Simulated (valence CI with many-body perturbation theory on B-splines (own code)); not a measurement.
# Fm XXXVII: one-electron terms

Level of theory: relativistic CI+MBPT: four valence electrons over a frozen Dirac-Fock core [Kr] 4d10 4f14, radial functions for each j: 11 s, 11 p, 9 d, 7 f, 5 g, 2 h, 1 i, with the one-electron correlation potential Σ1 (screened to all orders), the two-electron term Σ2, the three-electron term Σ3, Breit, model QED; selected single and double excitations, second order for the rest (own B-spline code, finite nucleus).

No measured spectrum was set against this ion. As an estimate, large intervals hold to a few tenths of a per cent, small ones and those within an open d or f shell to about a per cent. The list stops below the first excitations out of the core.

These are the spectroscopic orbitals of the CI (the correlating ones are not listed), shaped by the core and the other valence electrons. h is the expectation value of the core's Dirac-Fock operator, without the valence repulsion; Σ1 is computed up to l = 3 at one energy for each symmetry, that of its lowest orbital but kept below the first core excitation, so for empty shells it is not the orbital's own correlation shift; Breit and QED include the response of the core.

| Orbital | h (hartree) | Σ1 (cm⁻¹) | Breit (cm⁻¹) | QED (cm⁻¹) | ⟨r⟩ (bohr) |
| --- | --- | --- | --- | --- | --- |
| 5s1/2 | -58.713 | -26405 | 13300 | 10435 | 0.5291 |
| 6s1/2 | -35.959 | -9082 | 6054 | 4795 | 0.8655 |
| 7s1/2 | -24.376 | -4375 | 3217 | 2599 | 1.284 |
| 8s1/2 | -17.631 | -2503 | 1947 | 1579 | 1.781 |
| 5p1/2 | -55.548 | -26530 | 20222 | 1589 | 0.5373 |
| 6p1/2 | -34.354 | -9177 | 9232 | 730 | 0.8862 |
| 7p1/2 | -23.458 | -4517 | 4965 | 404 | 1.313 |
| 8p1/2 | -17.057 | -2613 | 3041 | 249 | 1.820 |
| 5p3/2 | -50.75 | -19917 | 9324 | 1883 | 0.5914 |
| 6p3/2 | -32.036 | -7523 | 4447 | 903 | 0.9529 |
| 7p3/2 | -22.146 | -3847 | 2888 | 511 | 1.393 |
| 8p3/2 | -16.24 | -2274 | 1796 | 318 | 1.914 |
| 5d3/2 | -45.87 | -17688 | 7325 | -383 | 0.6095 |
| 6d3/2 | -29.51 | -7135 | 3614 | -184 | 0.9911 |
| 7d3/2 | -20.671 | -3799 | 2092 | -105 | 1.450 |
| 5d5/2 | -44.987 | -16313 | 4779 | 10.2 | 0.6234 |
| 6d5/2 | -29.064 | -6692 | 2351 | 8.9 | 1.008 |
| 7d5/2 | -20.411 | -3583 | 1394 | 6.5 | 1.469 |
| 5f5/2 | -39.044 | -14014 | 2290 | -379 | 0.6470 |
| 6f5/2 | -26.027 | -6197 | 1246 | -199 | 1.056 |
| 5f7/2 | -38.808 | -13481 | 1056 | -221 | 0.6521 |
| 6f7/2 | -25.902 | -5953 | 546 | -116 | 1.062 |
| 5g7/2 | -33.33 |  | 490 | -79.9 | 0.6602 |
| 5g9/2 | -33.302 |  | -46.1 | -40.8 | 0.6615 |

Among the shells of the start configuration 5s2 5p2, Σ1 is largest in size for 5p1/2, where it is 0.22 % of h.

Lowest root of each symmetry, sizes in configuration state functions:

```tsv
J	Parity	Roots	Reference	Variational	Second order	Change by selected CI (cm⁻¹)	Change by second order (cm⁻¹)
0	even	2	33	4493	44575	-6802	-4
1	even	2	65	11938	121587	-5659	-9
2	even	3	95	18252	191050	-6246	-10
1	odd	2	63	12768	163768	-7007	-12
2	odd	3	76	20385	183074	-5381	-10
```

Cost: the calculation behind this took 1.7 min of wall time on one thread of Arm Neoverse V2. The host was shared, so the time is rough.
